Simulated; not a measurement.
These are the eigenvalues of the occupied orbitals of an atom or ion with whole-number occupations (hartree). Method: Dirac Kohn-Sham, LB94 model potential, spin-unpolarised, spherical densities, finite nucleus; Fermi nuclear charge, rms radius of each element as measured or else 0.836 A^(1/3) + 0.57 fm; computed with a radial shooting solver on a logarithmic mesh with Libxc functionals.

1s1/2: -5232.481
2s1/2: -1326.884

Which element is it, and in what charge state? The configuration may be excited. Open shells, if any, fill j = l - 1/2 first.

Answer. Z = 96, curium, charge +92: Cm92+ in [He] 2s2. The 1s level, -5232.5 hartree, gives Z - s = 102.3 by -(Z - s)^2/2, which with screening and relativity narrows Z to a few neighbours, and the depths must fix Z and the occupations together.

Cost: the calculation behind this took 0.04 s of wall time on one thread (processor not recorded).
